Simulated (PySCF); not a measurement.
Species: C4H7N2Si (doublet state).
Geometry (PBE0-D3(BJ)/def2-SVP, Å), atoms numbered from 1 in this order:
```
atom  x, y, z in Å
Si1   -2.514   -0.626    0.602
C2    -1.420   -0.450   -0.952
C3    -0.064    0.028   -0.576
C4     0.541    1.266   -0.664
N5     1.802    1.232   -0.143
C6     1.980    0.002    0.268
N7     0.881   -0.767    0.033
H8    -1.910   -1.634    1.537
H9    -2.620    0.694    1.301
H10   -1.385   -1.407   -1.499
H11   -1.889    0.282   -1.625
H12    0.116    2.175   -1.090
H13    2.879   -0.395    0.738
H14    0.769   -1.744    0.268
```

The hyperfine couplings belong to this conformer and change with its torsions.

Identity: `[SiH2]CC1=CN=CN1` [radical].

Computed, not measured: UKS B3LYP, IGLO-III on C N Si, pcH-1 on H, non-relativistic, mean-field spin-orbit, GIAO (PySCF 2.14.0). The structure is a single PBE0-D3(BJ)/def2-SVP conformer in the gas phase; no vibrational or solvent corrections. No stability test was run, so a lower SCF solution isn't excluded.

Question: Predict the first-order ENDOR lines of H8/H9, H12, H10/H11, H13 and H14 under fast tumbling at B = 339.7 mT (X band).

Answer: For S = 1/2 in fast tumbling each set of equivalent nuclei gives two lines, ν± = |νn ± a/2| to first order, with νn = g_N μN B/h and μN/h = 7.62259 MHz/T.

```
 nuclei  isotope     g_N  νn (MHz)  a_iso (MHz)  lower line (MHz)  upper line (MHz)
  H8/H9       1H  5.5857     14.46        50.29             10.68             39.61
    H12       1H  5.5857     14.46        -2.98             12.97             15.95
H10/H11       1H  5.5857     14.46        -2.17             13.38             15.55
    H13       1H  5.5857     14.46        -1.99             13.47             15.46
    H14       1H  5.5857     14.46        -0.61             14.16             14.77
```

Question: Which pairs are centred on the nuclear Larmor frequency, and which on half the coupling?

Answer: Centred on νn, since |a| < 2νn: H12, H10/H11, H13 and H14. Centred on |a|/2 and split by 2νn: H8/H9.

Question: At what field would the lower line of H8/H9 fall to zero frequency?

Answer: Where νn = |a|/2, that is B = 25.14 MHz/(5.5857 × 7.62259 MHz/T) = 591 mT, as far as first order holds there.

Class means assume fast exchange of nuclei equivalent by connectivity; if that motion is slow, each nucleus keeps its own coupling. The 1H value of +50.3 MHz is a mean of couplings from 45.5 to 55.0 MHz in this one geometry, not an average over conformers.

The largest Mulliken spin population is on Si1 (+0.90). The angles at Si1 add up to 328.9°, so it is pyramidal.

Time and hardware: the PySCF run behind this (14 atoms in its input) took 2.7 min of wall time on one thread (processor not recorded).
